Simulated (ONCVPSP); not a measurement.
## PBE ONCV dataset for Mo (Z = 42), scalar-relativistic all-electron reference.

The input file (ONCVPSP 4.0.1):

```
# ATOM AND REFERENCE CONFIGURATION
# atsym  z   nc   nv     iexc    psfile
  Mo 42.00    6    3        4      upf
#
#   n    l    f
    1    0    2.00
    2    0    2.00
    2    1    6.00
    3    0    2.00
    3    1    6.00
    3    2   10.00
    4    0    2.00
    4    1    6.00
    4    2    5.00
#
# PSEUDOPOTENTIAL AND OPTIMIZATION
# lmax
    2
#
#   l,   rc,      ep,       ncon, nbas, qcut
    0    1.70    0.00    4    7    8.50
    1    1.80    0.00    5   10    7.70
    2    2.00    0.00    4    8    6.80
#
# LOCAL POTENTIAL
# lloc, lpopt,  rc(5),   dvloc0
    4    5    1.50    6.00
#
# VANDERBILT-KLEINMAN-BYLANDER PROJECTORs
# l, nproj, debl
    0    1    3.40
    1    2    2.10
    2    2    0.50
#
# MODEL CORE CHARGE
# icmod, fcfact, rcfact
    3    3.75    1.30
#
# LOG DERIVATIVE ANALYSIS
# epsh1, epsh2, depsh
   -4.00    5.00    0.02
#
# OUTPUT GRID
# rlmax, drl
    6.00    0.01
#
# TEST CONFIGURATIONS
# ncnf
    4
# nvcnf
#   n    l    f
    4
    4    0    2.00
    4    1    6.00
    4    2    5.00
    5    0    1.00
#
    3
    4    0    2.00
    4    1    6.00
    4    2    4.00
#
    3
    4    0    2.00
    4    1    6.00
    4    2    3.00
#
    4
    4    0    1.00
    4    1    6.00
    4    2    5.00
    5    0    1.00
#
```

Command:

```bash
oncvpsp.x < Mo.dat > Mo.out
```

Resulting log (shortened: citation, most of the input echo, consistency checks and plot data are left out):

```
ONCVPSP  (Optimized Norm-Conservinng Vanderbilt PSeudopotential)
scalar-relativistic version 4.0.1

#   n    l    f        energy (Ha)
    1    0    2.00    -7.2871927E+02
    2    0    2.00    -1.0312952E+02
    2    1    6.00    -9.2220263E+01
    3    0    2.00    -1.7758243E+01
    3    1    6.00    -1.4182927E+01
    3    2   10.00    -8.3664784E+00
    4    0    2.00    -2.6134033E+00
    4    1    6.00    -1.6643436E+00
    4    2    5.00    -3.8270971E-01

Reference configufation results
  iterations    21
  all-electron total energy (Ha)   -4.04836612D+03

Begin loop to  construct optimized pseudo wave functions
and semi-local pseudopoentials for all angular momenta

Calculating optimized projector #   1

 for l=   0

    Fraction of norm inside rc  0.927813
    Optimizing pswf for qcut=   8.51 a_B^-1,  ecut=  36.17 Ha
    Residual kinetic energy error=  1.69D-07 Ha

    Energy error per electron        Cutoff
         Ha          eV             Ha
         0.01000     0.27211       16.93
         0.00100     0.02721       22.18
         0.00010     0.00272       26.31
         0.00001     0.00027       29.77

   Wellstate for l =  1  n =  6
     eigenvalue =   0.4357
     asymptotic potential =   0.9357
     half-point radius =  5.6194

Calculating optimized projector #   1

 for l=   1

    Fraction of norm inside rc  0.888778
    Optimizing pswf for qcut=   7.71 a_B^-1,  ecut=  29.73 Ha
    Residual kinetic energy error=  3.75D-06 Ha

    Energy error per electron        Cutoff
         Ha          eV             Ha
         0.01000     0.27211        8.98
         0.00100     0.02721       17.08
         0.00010     0.00272       23.58
         0.00001     0.00027       27.66

Calculating optimized projector #   2

 for l=   1

    Fraction of norm inside rc  0.050946
    Optimizing pswf for qcut=   7.71 a_B^-1,  ecut=  29.73 Ha
    Residual kinetic energy error=  2.29D-06 Ha

    Energy error per electron        Cutoff
         Ha          eV             Ha
         0.01000     0.27211        7.48
         0.00100     0.02721       10.63
         0.00010     0.00272       21.78
         0.00001     0.00027       26.89

   Wellstate for l =  2  n =  5
     eigenvalue =   0.1173
     asymptotic potential =   0.6173
     half-point radius =  6.2190

Calculating optimized projector #   1

 for l=   2

    Fraction of norm inside rc  0.633201
    Optimizing pswf for qcut=   6.80 a_B^-1,  ecut=  23.11 Ha
    Residual kinetic energy error=  6.28D-06 Ha

    Energy error per electron        Cutoff
         Ha          eV             Ha
         0.01000     0.27211       13.12
         0.00100     0.02721       16.92
         0.00010     0.00272       19.86
         0.00001     0.00027       23.15

Calculating optimized projector #   2

 for l=   2

    Fraction of norm inside rc  0.116549
    Optimizing pswf for qcut=   6.80 a_B^-1,  ecut=  23.11 Ha
    Residual kinetic energy error=  3.13D-06 Ha

    Energy error per electron        Cutoff
         Ha          eV             Ha
         0.01000     0.27211       11.24
         0.00100     0.02721       15.66
         0.00010     0.00272       19.07
         0.00001     0.00027       22.01

Construct Vanderbilt / Kleinmman-Bylander projectors

B matrix Hermiticity error, ll=   1
   1   2   -1.6526E-04

  Orthonormal projector coefficients  1.2358E+01 -2.2846E+00

B matrix Hermiticity error, ll=   2
   1   2    3.1640E-05

  Orthonormal projector coefficients -3.7104E+00 -8.3491E-01

Model core correction analysis
  based on d2Exc/dn_idn_j

d2excae - all-electron derivatives

   -3.402128D-02   -2.998008D-02   -1.569235D-02
   -2.998031D-02   -2.811265D-02   -1.743036D-02
   -1.569250D-02   -1.743035D-02   -1.966798D-02

d2excps - pseudofunction derivatives with no core correction

   -3.920023D-02   -3.358468D-02   -1.663288D-02
   -3.358535D-02   -3.052153D-02   -1.817336D-02
   -1.663319D-02   -1.817337D-02   -2.013109D-02

rms 2nd derivative error    2.618349E-03

rmatch, rhocmatch    0.7575   11.1504

Teter function model core charge with specified parameters

d2excps - pseudofunction derivatives with core correction

   -3.294507D-02   -2.936398D-02   -1.574932D-02
   -2.936423D-02   -2.768273D-02   -1.759898D-02
   -1.574947D-02   -1.759897D-02   -2.006142D-02

rms 2nd derivative error    5.077546E-04

Pseudoatom total energy  -67.973077

Diagnostic tests using Vanderbilt-Kleinman-Bylander pseudopotentials
  1 or more projectors used as specified by nproj input data

   l    rcore       rmatch      e in        delta e   norm test  slope test

   0   1.7088834   1.7607689  -2.6134033   0.0000000   0.9999999   0.9999951

   1   1.8034092   1.8581646  -1.6643436   0.0000665   0.9999782   1.0000218
   1   1.8034092   1.8581646   0.4356564   0.0001042   1.0003902   1.0003902

   2   2.0084357   2.0694161  -0.3827097  -0.0000012   1.0000597   1.0000625
   2   2.0084357   2.0694161   0.1172903  -0.0000019   1.0001437   1.0001437

 Testing for bound ghosts
   n   l    E NL Schr. Eq   E Basis Diag.   E Cutoff

   1   0       -2.613403       -2.613354     43.95

   2   1       -1.664277       -1.664271    154.12

   3   2       -0.382711       -0.380905     85.36

 Testing for highly-localized positive-energy ghosts
       l    <radius>/rc     E Basis Diag.   E Cutoff

Test configuration 0

   n   l     f        eae           eps        diff
   1   0  2.0000 -728.71926635
   2   0  2.0000 -103.12951684
   2   1  6.0000  -92.22026278
   3   0  2.0000  -17.75824307
   3   1  6.0000  -14.18292710
   3   2 10.0000   -8.36647840
   4   0  2.0000   -2.61340332   -2.61340332    0.00D+00
   4   1  6.0000   -1.66434364   -1.66427716    6.65D-05
   4   2  5.0000   -0.38270971   -0.38271092   -1.21D-06

    Total energies and differences
      AE_ref= -4.04836612D+03  AE_tst= -4.04836612D+03  dif=  0.00D+00
      PS_ref= -6.79730774D+01  PS_tst= -6.79730774D+01  dif= -2.42D-13
      PSP excitation error=  2.42D-13

Test configuration 1

   n   l     f        eae           eps        diff
   1   0  2.0000 -728.47039780
   2   0  2.0000 -102.88456092
   2   1  6.0000  -91.97505839
   3   0  2.0000  -17.51227143
   3   1  6.0000  -13.93697492
   3   2 10.0000   -8.12082945
   4   0  2.0000   -2.36471407   -2.35749639    7.22D-03
   4   1  6.0000   -1.41432009   -1.40781060    6.51D-03
   4   2  5.0000   -0.13792070   -0.13343134    4.49D-03
   5   0  1.0000   -0.15018184   -0.15703313   -6.85D-03

    Total energies and differences
      AE_ref= -4.04836612D+03  AE_tst= -4.04861934D+03  dif= -2.53D-01
      PS_ref= -6.79730774D+01  PS_tst= -6.82359132D+01  dif= -2.63D-01
      PSP excitation error=  9.62D-03

Test configuration 2

   n   l     f        eae           eps        diff
   1   0  2.0000 -729.15509199
   2   0  2.0000 -103.56975447
   2   1  6.0000  -92.66017218
   3   0  2.0000  -18.19629598
   3   1  6.0000  -14.62097519
   3   2 10.0000   -8.80496008
   4   0  2.0000   -3.04115194   -3.04041366    7.38D-04
   4   1  6.0000   -2.08554804   -2.08505074    4.97D-04
   4   2  4.0000   -0.76537044   -0.76524869    1.22D-04

    Total energies and differences
      AE_ref= -4.04836612D+03  AE_tst= -4.04779792D+03  dif=  5.68D-01
      PS_ref= -6.79730774D+01  PS_tst= -6.74049144D+01  dif=  5.68D-01
      PSP excitation error=  3.89D-05

Test configuration 3

   n   l     f        eae           eps        diff
   1   0  2.0000 -729.67518224
   2   0  2.0000 -104.09668637
   2   1  6.0000  -93.18668284
   3   0  2.0000  -18.71737570
   3   1  6.0000  -15.14202315
   3   2 10.0000   -9.32684735
   4   0  2.0000   -3.53901479   -3.53681643    2.20D-03
   4   1  6.0000   -2.57322110   -2.57172087    1.50D-03
   4   2  3.0000   -1.20928239   -1.20846439    8.18D-04

    Total energies and differences
      AE_ref= -4.04836612D+03  AE_tst= -4.04681509D+03  dif=  1.55D+00
      PS_ref= -6.79730774D+01  PS_tst= -6.64224581D+01  dif=  1.55D+00
      PSP excitation error=  4.10D-04

Test configuration 4

   n   l     f        eae           eps        diff
   1   0  2.0000 -729.02746380
   2   0  2.0000 -103.41421124
   2   1  6.0000  -92.50649349
   3   0  2.0000  -18.03633287
   3   1  6.0000  -14.46068680
   3   2 10.0000   -8.64320823
   4   0  1.0000   -2.81529176   -2.80990222    5.39D-03
   4   1  6.0000   -1.84986219   -1.84309305    6.77D-03
   4   2  5.0000   -0.51178917   -0.50304295    8.75D-03
   5   0  1.0000   -0.41128712   -0.42587677   -1.46D-02

    Total energies and differences
      AE_ref= -4.04836612D+03  AE_tst= -4.04603954D+03  dif=  2.33D+00
      PS_ref= -6.79730774D+01  PS_tst= -6.56616358D+01  dif=  2.31D+00
      PSP excitation error=  1.51D-02
```

The run took about 3.6 s on one core of a shared server CPU.
